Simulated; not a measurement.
Nd3+, configuration [Kr] 4d10 4f3 5s1.5 5p6 6p0.5 (fractional occupations, a model configuration).

All-electron calculation, Dirac Kohn-Sham, PBEsol, spin-unpolarised, spherical densities, point nucleus; open shells fill j = l - 1/2 first. Program: a radial shooting solver on a logarithmic mesh with Libxc functionals.

Energy parts (eV):
| part | energy |
|---|---|
| total | -261882.59 |
| kinetic | 282436.67 |
| electron-nucleus | -638096.74 |
| Hartree | 99720.46 |
| exchange-correlation | -5942.99 |

Orbitals (lengths in bohr, moments of r in powers of bohr; r(90%) holds 90 % of the orbital's charge):
[
 {"orbital": "1s1/2", "occ.": "2", "eigenvalue (eV)": "-43378.26", "r(90%)": "0.0427"},
 {"orbital": "2s1/2", "occ.": "2", "eigenvalue (eV)": "-7042.299", "r(90%)": "0.156"},
 {"orbital": "2p1/2", "occ.": "2", "eigenvalue (eV)": "-6664.661", "r(90%)": "0.139"},
 {"orbital": "2p3/2", "occ.": "4", "eigenvalue (eV)": "-6144.968", "r(90%)": "0.147"},
 {"orbital": "3s1/2", "occ.": "2", "eigenvalue (eV)": "-1555.310", "r(90%)": "0.391"},
 {"orbital": "3p1/2", "occ.": "2", "eigenvalue (eV)": "-1394.060", "r(90%)": "0.384"},
 {"orbital": "3p3/2", "occ.": "4", "eigenvalue (eV)": "-1290.348", "r(90%)": "0.402"},
 {"orbital": "3d3/2", "occ.": "4", "eigenvalue (eV)": "-1009.393", "r(90%)": "0.375"},
 {"orbital": "3d5/2", "occ.": "6", "eigenvalue (eV)": "-986.9716", "r(90%)": "0.380"},
 {"orbital": "4s1/2", "occ.": "2", "eigenvalue (eV)": "-336.7677", "r(90%)": "0.871"},
 {"orbital": "4p1/2", "occ.": "2", "eigenvalue (eV)": "-275.8678", "r(90%)": "0.906"},
 {"orbital": "4p3/2", "occ.": "4", "eigenvalue (eV)": "-253.2073", "r(90%)": "0.946"},
 {"orbital": "4d3/2", "occ.": "4", "eigenvalue (eV)": "-153.0144", "r(90%)": "1.05"},
 {"orbital": "4d5/2", "occ.": "6", "eigenvalue (eV)": "-148.9873", "r(90%)": "1.06"},
 {"orbital": "5s1/2", "occ.": "1.5", "eigenvalue (eV)": "-70.5370", "r(90%)": "2.04"},
 {"orbital": "5p1/2", "occ.": "2", "eigenvalue (eV)": "-53.3314", "r(90%)": "2.27"},
 {"orbital": "5p3/2", "occ.": "4", "eigenvalue (eV)": "-49.8154", "r(90%)": "2.38"},
 {"orbital": "4f5/2", "occ.": "3", "eigenvalue (eV)": "-34.6121", "r(90%)": "1.61"},
 {"orbital": "4f7/2", "occ.": "0", "eigenvalue (eV)": "-34.1413", "r(90%)": "1.63"},
 {"orbital": "5d3/2", "occ.": "0", "eigenvalue (eV)": "-26.4205", "r(90%)": "3.25"},
 {"orbital": "5d5/2", "occ.": "0", "eigenvalue (eV)": "-26.0259", "r(90%)": "3.29"},
 {"orbital": "6s1/2", "occ.": "0", "eigenvalue (eV)": "-22.6155", "r(90%)": "4.58"},
 {"orbital": "6p1/2", "occ.": "0.5", "eigenvalue (eV)": "-18.1717", "r(90%)": "5.24"},
 {"orbital": "6p3/2", "occ.": "0", "eigenvalue (eV)": "-17.5052", "r(90%)": "5.42"}
]

The highest occupied level is 6p1/2 at -18.172 eV. The configuration is held as typed, so some empty levels lie below it. The density falls to 0.001 e/bohr^3 at r = 3.95 bohr. Summed over all electrons, <r^2> = 43.10 bohr^2, which gives a Langevin (diamagnetic) susceptibility term of -34.1 x 10^-6 cm^3/mol.

Run on one thread of a shared host, so times are rough (Intel(R) Xeon(R) Platinum 8375C CPU @ 2.90GHz): 0.18 s of CPU time, 0.18 s wall, 15 iterations on 2546 mesh points.
